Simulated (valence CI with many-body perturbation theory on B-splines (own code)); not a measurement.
E1 transitions of Rn LV

Level of theory: configuration interaction combined with many-body perturbation theory (CI+MBPT): four valence electrons over a frozen Dirac-Fock core [Ar] 3d10, a basis of 11 s, 11 p, 9 d, 7 f, 5 g, 2 h, 1 i functions for each j, with the one-electron correlation potential Σ1, the two-electron term Σ2, the three-electron term Σ3, Breit, model QED; selected CI, second order for the rest (own B-spline code, finite nucleus).

The last digits are not significant, and no measured levels were compared; by estimate large intervals hold to a few tenths of a per cent, small ones and those within an open d or f shell to about a per cent.

Lines 1 to 50 of 256 in falling wavelength, among levels below 840.90 eV, chosen from the strongest by gf and those to the six lowest levels. Wavelengths and rates use the calculated energies. Electric multipoles are in the length gauge, E1 and E2 with the static RPA response of the core. Weak lines are less certain than strong ones. Lines between different terms over intervals too small for the method are left out, as are lines whose strength nearly cancels. The highest levels of a list are the least certain.

Levels are named by their leading jj configuration (3d3/2^4 stands for four electrons in 3d with j = 3/2), which in mixed levels can hold well under half, so a name can repeat and another be missing. Letters in brackets count levels of one name in rising energy.

| λ vac (Å) | Upper | Lower | A (s⁻¹) | S (a.u.) with core polarisation | S without |
| --- | --- | --- | --- | --- | --- |
| 522.9 | (4s^2 4p3/2^2) J=2 | (4s^2 4p1/2 4d3/2) J=2 | 1.17e+05 | 4.13e-05 | 4.40e-05 |
| 170.2 | (4s^2 4p3/2^2) J=2 | (4s 4p1/2^2 4p3/2) J=1 | 3.38e+07 | 4.12e-04 | 4.34e-04 |
| 147.2 | (4s^2 4p3/2^2) J=0 | (4s 4p1/2^2 4p3/2) J=1 | 7.51e+07 | 1.18e-04 | 1.25e-04 |
| 136.4 | (4s^2 4p3/2^2) J=2 | (4s 4p1/2^2 4p3/2) J=2 | 4.14e+07 | 2.59e-04 | 2.73e-04 |
| 119.6 | (4s 4p1/2 4p3/2 4d3/2) J=3 [a] | (4s^2 4p3/2 4d3/2) J=2 | 6.72e+09 | 3.97e-02 | 4.20e-02 |
| 112.7 | (4s 4p1/2 4p3/2 4d5/2) J=4 [a] | (4s^2 4p3/2 4d5/2) J=4 | 4.67e+09 | 2.97e-02 | 3.14e-02 |
| 111.1 | (4s 4p1/2^2 4d3/2) J=2 | (4s^2 4p1/2 4d3/2) J=1 | 1.43e+10 | 4.86e-02 | 5.13e-02 |
| 111.0 | (4s 4p1/2 4p3/2 4d3/2) J=4 | (4s^2 4p3/2 4d3/2) J=3 | 1.59e+10 | 9.67e-02 | 1.02e-01 |
| 105.7 | (4s 4p1/2 4p3/2 4d5/2) J=4 [b] | (4s^2 4p3/2 4d5/2) J=3 | 7.64e+09 | 4.01e-02 | 4.24e-02 |
| 101.1 | (4s 4p1/2 4p3/2 4d3/2) J=2 [b] | (4s^2 4p3/2 4d3/2) J=2 | 1.74e+10 | 4.44e-02 | 4.69e-02 |
| 101.0 | (4s 4p1/2 4p3/2 4d5/2) J=5 | (4s^2 4p3/2 4d5/2) J=4 | 2.39e+10 | 1.34e-01 | 1.42e-01 |
| 100.4 | (4s 4p1/2^2 4p3/2) J=2 | (4s^2 4p1/2 4p3/2) J=2 | 1.87e+10 | 4.68e-02 | 4.94e-02 |
| 99.47 | (4s 4p1/2 4p3/2 4d5/2) J=3 [a] | (4s^2 4p3/2 4d5/2) J=2 | 1.37e+10 | 4.66e-02 | 4.92e-02 |
| 99.46 | (4s 4p1/2^2 4f5/2) J=2 | (4s^2 4p1/2 4f5/2) J=2 | 1.04e+10 | 2.52e-02 | 2.67e-02 |
| 99.08 | (4s 4p1/2 4p3/2 4d3/2) J=1 [b] | (4s^2 4p3/2 4d3/2) J=0 | 1.62e+10 | 2.33e-02 | 2.46e-02 |
| 99.01 | (4s 4p1/2 4p3/2 4d5/2) J=4 [c] | (4s^2 4p3/2 4d5/2) J=3 | 1.63e+10 | 7.04e-02 | 7.44e-02 |
| 98.69 | (4s 4p1/2^2 4f5/2) J=3 | (4s^2 4p1/2 4f5/2) J=2 | 2.92e+10 | 9.70e-02 | 1.02e-01 |
| 98.57 | (4s 4p1/2 4p3/2^2) J=3 | (4s^2 4p3/2^2) J=2 | 2.26e+10 | 7.48e-02 | 7.91e-02 |
| 98.42 | (4s 4p1/2^2 4d5/2) J=3 | (4s^2 4p1/2 4d5/2) J=3 | 2.01e+10 | 6.61e-02 | 6.98e-02 |
| 98.35 | (4s 4p1/2 4p3/2 4d3/2) J=2 [c] | (4s^2 4p3/2 4d3/2) J=1 | 1.34e+10 | 3.14e-02 | 3.32e-02 |
| 98.20 | (4p1/2^2 4p3/2^2) J=2 | (4s 4p1/2 4p3/2^2) J=1 [b] | 9.77e+09 | 2.28e-02 | 2.42e-02 |
| 97.83 | (4s 4p1/2 4p3/2 4d3/2) J=3 [b] | (4s^2 4p3/2 4d3/2) J=2 | 8.42e+09 | 2.72e-02 | 2.88e-02 |
| 97.54 | (4s 4p1/2^2 4d5/2) J=3 | (4s^2 4p1/2 4d5/2) J=2 | 2.81e+10 | 9.00e-02 | 9.51e-02 |
| 96.82 | (4p1/2^2 4p3/2^2) J=2 | (4s 4p1/2 4p3/2^2) J=2 [b] | 2.10e+10 | 4.71e-02 | 4.98e-02 |
| 96.73 | (4s 4p1/2 4p3/2 4d3/2) J=1 [c] | (4s^2 4p3/2 4d3/2) J=1 | 2.73e+10 | 3.66e-02 | 3.86e-02 |
| 96.28 | (4s 4p1/2^2 4p3/2) J=2 | (4s^2 4p1/2 4p3/2) J=1 | 2.17e+10 | 4.77e-02 | 5.04e-02 |
| 96.25 | (4s 4p1/2^2 4f7/2) J=4 | (4s^2 4p1/2 4f7/2) J=4 | 2.29e+10 | 9.08e-02 | 9.58e-02 |
| 96.06 | (4s 4p1/2^2 4f7/2) J=4 | (4s^2 4p1/2 4f7/2) J=3 | 3.78e+10 | 1.49e-01 | 1.57e-01 |
| 95.79 | (4s 4p1/2 4p3/2 4d3/2) J=3 [c] | (4s^2 4p3/2 4d3/2) J=3 | 2.50e+10 | 7.60e-02 | 8.03e-02 |
| 95.50 | (4s 4p1/2 4p3/2 4d5/2) J=1 [c] | (4s^2 4p3/2 4d5/2) J=1 | 2.48e+10 | 3.20e-02 | 3.39e-02 |
| 95.21 | (4s 4p1/2 4p3/2 4d5/2) J=3 [b] | (4s^2 4p3/2 4d5/2) J=2 | 1.29e+10 | 3.85e-02 | 4.07e-02 |
| 95.17 | (4s 4p1/2^2 4d3/2) J=1 | (4s^2 4p1/2 4d3/2) J=2 | 4.37e+10 | 5.58e-02 | 5.89e-02 |
| 95.01 | (4s 4p1/2 4p3/2 4d5/2) J=1 [a] | (4s^2 4p3/2 4d5/2) J=2 | 1.87e+10 | 2.37e-02 | 2.50e-02 |
| 94.78 | (4s 4p1/2 4p3/2^2) J=1 [a] | (4s^2 4p3/2^2) J=0 | 1.87e+10 | 2.35e-02 | 2.49e-02 |
| 94.41 | (4s 4p1/2 4p3/2 4d5/2) J=2 [c] | (4s^2 4p3/2 4d5/2) J=1 | 2.98e+10 | 6.18e-02 | 6.53e-02 |
| 93.80 | (4s 4p1/2^2 4f5/2) J=2 | (4s^2 4p1/2 4f5/2) J=3 | 4.42e+10 | 9.00e-02 | 9.50e-02 |
| 93.37 | (4s 4p1/2^2 4f7/2) J=3 | (4s^2 4p1/2 4f7/2) J=4 | 4.43e+10 | 1.25e-01 | 1.32e-01 |
| 93.20 | (4s 4p1/2^2 4f7/2) J=3 | (4s^2 4p1/2 4f7/2) J=3 | 1.44e+10 | 4.01e-02 | 4.24e-02 |
| 93.12 | (4s 4p1/2^2 4f5/2) J=3 | (4s^2 4p1/2 4f5/2) J=3 | 2.70e+10 | 7.55e-02 | 7.97e-02 |
| 92.91 | (4s 4p1/2 4p3/2 4d5/2) J=2 [b] | (4s^2 4p3/2 4d5/2) J=2 | 2.51e+10 | 4.98e-02 | 5.26e-02 |
| 91.82 | (4s 4p1/2^2 4d3/2) J=2 | (4s^2 4p1/2 4d3/2) J=2 | 3.12e+10 | 5.97e-02 | 6.30e-02 |
| 91.26 | (4s 4p1/2^2 4d5/2) J=2 | (4s^2 4p1/2 4d5/2) J=3 | 4.84e+10 | 9.09e-02 | 9.59e-02 |
| 90.59 | (4s 4p1/2 4p3/2 4d5/2) J=3 [d] | (4s^2 4p3/2 4d5/2) J=3 | 2.88e+10 | 7.40e-02 | 7.82e-02 |
| 90.50 | (4s 4p1/2^2 4d5/2) J=2 | (4s^2 4p1/2 4d5/2) J=2 | 1.32e+10 | 2.42e-02 | 2.55e-02 |
| 89.10 | (4s 4p1/2 4p3/2 4d5/2) J=4 [b] | (4s^2 4p3/2 4d5/2) J=4 | 1.57e+10 | 4.95e-02 | 5.23e-02 |
| 88.86 | (4s 4p1/2 4p3/2 4d5/2) J=2 [d] | (4s^2 4p3/2 4d5/2) J=3 | 3.85e+10 | 6.67e-02 | 7.05e-02 |
| 88.66 | (4p1/2^2 4p3/2^2) J=0 | (4s 4p1/2 4p3/2^2) J=1 [a] | 8.08e+10 | 2.78e-02 | 2.94e-02 |
| 87.57 | (4s 4p1/2^2 4p3/2) J=1 | (4s^2 4p1/2 4p3/2) J=2 | 6.16e+10 | 6.13e-02 | 6.47e-02 |
| 87.17 | (4s 4p1/2 4p3/2^2) J=1 [a] | (4s^2 4p3/2^2) J=2 | 2.06e+10 | 2.02e-02 | 2.13e-02 |
| 85.97 | (4s 4p1/2 4p3/2^2) J=2 [b] | (4s^2 4p3/2^2) J=2 | 3.60e+10 | 5.64e-02 | 5.96e-02 |

Time and hardware: the run behind this took 2.7 min of wall time on one thread of Intel Xeon 6975P-C (Granite Rapids). The host was shared with other jobs, which can slow a run.
